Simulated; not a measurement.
Values are calculated unless marked as measured or tabulated.
Excited configurations of Rn: one electron is placed in a higher orbital outside [Hg] 6p5. The ground configuration is [Rn]. Code: a radial shooting solver on a logarithmic mesh with Libxc functionals. Model: scalar-relativistic Kohn-Sham, SCAN, spin-polarised, spherical densities, finite nucleus; open shells are filled with parallel spins first (spin-orbit coupling, left out, can overturn this in heavy ions); meta-GGA in the generalised Kohn-Sham scheme; Fermi nuclear charge, rms radius 5.6915 fm. Excitation = E - E(ground); binding = E(ion) - E, where the ion is the core of charge +1; n* = 1/sqrt(2 binding) in atomic units, and the quantum defect is n - n*.

outer orbital  excitation (eV)  binding (eV)  quantum defect  eigenvalue (eV)
5f                      10.968         0.895           1.101           -0.423
6d                       9.914         1.949           3.358           -0.657
6f                      11.252         0.612           1.284           -0.351
7p                       9.531         2.333           4.585           -1.347
7d                      10.685         1.178           3.602           -0.622
7f                      11.424         0.439           1.433           -0.271

The Delta-SCF ionisation energy is 11.863 eV (NIST Atomic Spectra Database: 10.749 eV, measured). Self-interaction in the functional shifts the binding energies and quantum defects, so they are the method's values and not measured ones. Open shells are spherical and high-spin; term and fine-structure splittings are not resolved. Spin-orbit splitting is averaged out at the scalar-relativistic level.

Cost: 8 timed runs behind this took 0.31 to 1.8 s of wall time each (median 0.46 s), on one thread (processor not recorded).
